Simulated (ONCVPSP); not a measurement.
**Building the ONCV potential for Pm (Z = 61) (PBE, scalar-relativistic).**

Input for ONCVPSP 4.0.1:

```
# ATOM AND REFERENCE CONFIGURATION
# atsym  z   nc   nv     iexc    psfile
  Pm 61.00    9    3        4      upf
#
#   n    l    f
    1    0    2.00
    2    0    2.00
    2    1    6.00
    3    0    2.00
    3    1    6.00
    3    2   10.00
    4    0    2.00
    4    1    6.00
    4    2   10.00
    4    3    5.00
    5    0    2.00
    5    1    6.00
#
# PSEUDOPOTENTIAL AND OPTIMIZATION
# lmax
    3
#
#   l,   rc,      ep,       ncon, nbas, qcut
    0    2.20    0.00    4    8    6.30
    1    2.65    0.00    4    8    5.80
    2    2.30    0.28    4    6    4.60
    3    0.80    0.00    4    8   16.00
#
# LOCAL POTENTIAL
# lloc, lpopt,  rc(5),   dvloc0
    4    5    0.55    6.00
#
# VANDERBILT-KLEINMAN-BYLANDER PROJECTORs
# l, nproj, debl
    0    2    3.50
    1    2    1.30
    2    2    2.40
    3    3    1.50
#
# MODEL CORE CHARGE
# icmod, fcfact, rcfact
    3    4.75    1.10
#
# LOG DERIVATIVE ANALYSIS
# epsh1, epsh2, depsh
   -4.00    5.00    0.02
#
# OUTPUT GRID
# rlmax, drl
    6.00    0.01
#
# TEST CONFIGURATIONS
# ncnf
    4
# nvcnf
#   n    l    f
    4
    4    3    5.00
    5    0    2.00
    5    1    6.00
    6    0    2.00
#
    4
    4    3    5.00
    5    0    2.00
    5    1    6.00
    6    0    1.00
#
    3
    4    3    4.00
    5    0    2.00
    5    1    6.00
#
    5
    4    3    5.00
    5    0    2.00
    5    1    6.00
    5    2    0.50
    6    0    1.50
#
```

Command:

```bash
oncvpsp.x < Pm.dat > Pm.out
```

Resulting log (shortened: citation, most of the input echo, consistency checks and plot data are left out):

```
ONCVPSP  (Optimized Norm-Conservinng Vanderbilt PSeudopotential)
scalar-relativistic version 4.0.1

test_data: must have ncon+3 <= nbas <= ncon+5, l=   2
 for nproj=2
ERROR: test_data found   1 ERROR; stopping
```

The run stopped because the input breaks a rule of the program on the basis size: nbas must lie between ncon + 3 and ncon + 5.

The run took about 0.01 s on one core of a shared server CPU.
